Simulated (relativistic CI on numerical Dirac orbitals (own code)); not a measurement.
## Fl76+: computed level list

These numbers are calculated, not measured: Dirac-Coulomb-Breit CI, separate exchange-only KLI orbitals for each configuration, model QED (radiative potential, 1s self-energy scaled to tabulated hydrogen-like ionisation energies up to Z = 110 and extrapolated), unscaled Slater integrals (own radial code, finite nucleus).

Configurations in the expansion (outside the closed core [Ar] 3d10): 4s²4p⁶4d², 4s²4p⁶4d4f, 4s²4p⁵4d³, 4s²4p⁵4d²4f, 4s4p⁶4d³, 4s4p⁶4d²4f, 4s²4p⁶4f5s, 4s²4p⁶4d5s, 4s²4p⁶4d5p, 4s²4p⁵4d²5s, 4s²4p⁶4d5d, 4s²4p⁶4d5f, 4s²4p⁶5s5p, 4s²4p⁶4d5g, 4s²4p⁶4d6s, 4s²4p⁶4d7s, 4s²4p⁶4f², 4s²4p⁵4f³, 4s4p⁶4f³, 4p⁶4d⁴, 4p⁵4d⁵, 4p⁵4d⁴4f, 4s²4p⁶4f5p, 4s²4p⁵4f²5p, 4s4p⁶4f²5p, 4s²4p⁶5s², 4s²4p⁵4f5s², 4s4p⁶4f5s², 4s²4p⁶5p², 4s²4p⁵4f5p², 4s4p⁶4f5p², 4s4p⁶4d5s², 4s4p⁵4d4f5s², 4p⁶4d4f5s², 4p⁶4d²5s², 4p⁵4d³5s², 4p⁵4d²4f5s². Double excitations out of closed p, d and f shells are left out; levels of such configurations are missing from the list, as are those of other unlisted configurations, and high levels can miss mixing partners. These lack a partner that the ground configuration has and come out too high: 4s²4p⁵4d²5s.

The lowest level is 4s²4p⁶4d² ³F2, with 69 % of that term; Hund's rules for 4s²4p⁶4d² give ³F with J = 2, in agreement.

```tsv
No.	Configuration	Term	J	E (eV)	%	Next component (%)	Lifetime (s)	jj configuration (%)
1	4s²4p⁶4d²	³F	2	0.000	69	26 ¹D		4d3/2^2 (100)
2	4s²4p⁶4d²	³P	0	17.450	63	36 ¹S	7.05e-02	4d3/2^2 (100)
3	4s²4p⁶4d²	³F	3	174.100	100		2.08e-08	4d3/2 4d5/2 (100)
4	4s²4p⁶4d²	³P	2	181.417	50	26 ¹D	4.56e-08	4d3/2 4d5/2 (100)
5	4s²4p⁶4d²	¹G	4	184.497	77	23 ³F	1.20e-05	4d3/2 4d5/2 (100)
6	4s²4p⁶4d²	³P	1	184.604	100		3.27e-08	4d3/2 4d5/2 (100)
7	4s²4p⁵4d³	³D°	2	320.318	28	16 ⁵F°	2.31e-11	4p3/2^3 4d3/2^3 (99)
8	4s²4p⁵4d³	³P°	1	326.561	25	23 ³D°	1.27e-11	4p3/2^3 4d3/2^3 (98)
9	4s²4p⁵4d³	³P°	0	326.944	52	40 ⁵D°	4.10e-08	4p3/2^3 4d3/2^3 (100)
10	4s²4p⁵4d³	³F°	3	329.031	26	18 ³G°	4.57e-11	4p3/2^3 4d3/2^3 (100)
11	4s²4p⁶4d²	³F	4	354.037	77	23 ¹G	1.62e-08	4d5/2^2 (100)
12	4s²4p⁶4d²	¹D	2	360.417	48	45 ³P	1.58e-08	4d5/2^2 (100)
13	4s²4p⁶4d²	¹S	0	377.764	63	36 ³P	1.36e-08	4d5/2^2 (100)
14	4s²4p⁵4d³	⁵F°	3	485.693	36	23 ³D°	3.45e-11	4p3/2^3 4d3/2^2 4d5/2 (99)
15	4s²4p⁵4d³	⁵S°	2	490.731	23	23 ³P°	3.82e-11	4p3/2^3 4d3/2^2 4d5/2 (99)
16	4s²4p⁵4d³	⁵G°	4	490.971	30	24 ³F°	6.67e-11	4p3/2^3 4d3/2^2 4d5/2 (99)
17	4s²4p⁵4d³	⁵D°	1	495.968	40	33 ³D°	2.38e-11	4p3/2^3 4d3/2^2 4d5/2 (100)
18	4s²4p⁵4d³	⁵D°	2	495.992	37	29 ³F°	1.28e-11	4p3/2^3 4d3/2^2 4d5/2 (99)
19	4s²4p⁵4d³	³G°	5	497.763	34	33 ³H°	3.21e-11	4p3/2^3 4d3/2^2 4d5/2 (99)
20	4s²4p⁵4d³	³H°	6	498.061	41	27 ³I°	6.10e-03	4p3/2^3 4d3/2^2 4d5/2 (100)
21	4s²4p⁵4d³	⁵D°	0	498.144	42	38 ³P°	2.21e-11	4p3/2^3 4d3/2^2 4d5/2 (99)
22	4s²4p⁵4d³	³F°	4	498.431	27	23 ³H°	3.40e-11	4p3/2^3 4d3/2^2 4d5/2 (99)
23	4s²4p⁵4d³	³G°	3	498.664	43	18 ³F°	2.63e-11	4p3/2^3 4d3/2^2 4d5/2 (99)
24	4s²4p⁵4d³	³G°	4	504.560	34	25 ³F°	6.17e-11	4p3/2^3 4d3/2^2 4d5/2 (100)
25	4s²4p⁵4d³	³D°	2	505.876	33	25 ⁵D°	2.69e-11	4p3/2^3 4d3/2^2 4d5/2 (99)
26	4s²4p⁵4d³	³S°	1	506.070	31	26 ³P°	1.28e-11	4p3/2^3 4d3/2^2 4d5/2 (99)
27	4s²4p⁵4d³	³G°	3	508.072	28	24 ³F°	1.59e-11	4p3/2^3 4d3/2^2 4d5/2 (99)
28	4s²4p⁵4d³	¹H°	5	512.020	33	31 ³G°	6.85e-11	4p3/2^3 4d3/2^2 4d5/2 (100)
29	4s²4p⁵4d³	³G°	3	514.566	37	25 4s²4p⁶4d4f ³G°	1.15e-12	4p3/2^3 4d3/2^2 4d5/2 (64)
30	4s²4p⁵4d³	³F°	4	519.607	45	18 ³G°	7.95e-11	4p3/2^3 4d3/2^2 4d5/2 (99)
31	4s²4p⁵4d³	³F°	2	520.497	28	18 4s²4p⁶4d4f ³F°	1.01e-12	4p3/2^3 4d3/2^2 4d5/2 (69)
32	4s²4p⁵4d³	³P°	2	523.857	28	23 ¹D°	3.45e-12	4p3/2^3 4d3/2^2 4d5/2 (86)
33	4s²4p⁵4d³	³D°	3	531.674	47	18 ¹F°	4.38e-11	4p3/2^3 4d3/2^2 4d5/2 (99)
34	4s²4p⁵4d³	³D°	1	536.559	24	19 ¹P°	8.12e-13	4p3/2^3 4d3/2^2 4d5/2 (60)
35	4s²4p⁵4d³	³D°	1	540.564	42	17 ⁵F°	1.71e-13	4p3/2^3 4d3/2^2 4d5/2 (98)
36	4s²4p⁶4d4f	³H°	4	540.635	82	15 ¹G°	6.80e-11	4d3/2 4f5/2 (99)
37	4s²4p⁶4d4f	³F°	2	569.019	33	24 4s²4p⁵4d³ ³F°	1.30e-13	4d3/2 4f5/2 (56)
38	4s²4p⁶4d4f	³G°	3	590.498	47	19 4s²4p⁵4d³ ³G°	8.25e-14	4d3/2 4f5/2 (63)
39	4s²4p⁶4d4f	³D°	1	598.459	26	21 ¹P°	9.83e-14	4d3/2 4f5/2 (59)
40	4s²4p⁶4d4f	³G°	4	603.621	39	26 ¹G°	1.81e-12	4d3/2 4f7/2 (94)
41	4s²4p⁶4d4f	³F°	3	608.893	44	33 ³D°	1.52e-12	4d3/2 4f7/2 (92)
42	4s²4p⁶4d4f	³H°	5	612.500	58	26 ¹H°	2.21e-12	4d3/2 4f7/2 (93)
43	4s²4p⁶4d4f	³P°	2	615.764	50	30 ³D°	1.79e-12	4d3/2 4f7/2 (92)
44	4s²4p⁵4d³	⁵F°	4	660.550	31	26 ⁵D°	6.94e-11	4p3/2^3 4d3/2 4d5/2^2 (99)
45	4s²4p⁵4d³	⁵G°	5	665.611	49	20 ⁵F°	2.56e-11	4p3/2^3 4d3/2 4d5/2^2 (99)
```

Energies count from the lowest computed level; ° marks odd parity; lifetimes are radiative, by E1, M1, E2, M2, E3 decay to levels of this space only. Filled j subshells are mostly left out of the jj labels.

The mean weight of the leading LS term, summed over parents, in these 45 levels is 44 %, and that of the leading jj configuration (from the same eigenvectors) 93 %, so jj coupling describes them better and the LS labels are nominal.

At this charge energies of transitions that change n are usually good to better than 1 %, and those within a shell (Δn = 0) to a few per cent.

LS names give the leading component of a level, which can be under half, so a name can repeat, a term be missing and a line seem to break the LS rules.

The run behind this needed 6.7 s (wall time) on one thread of Arm Neoverse V2. The host was shared with other jobs.
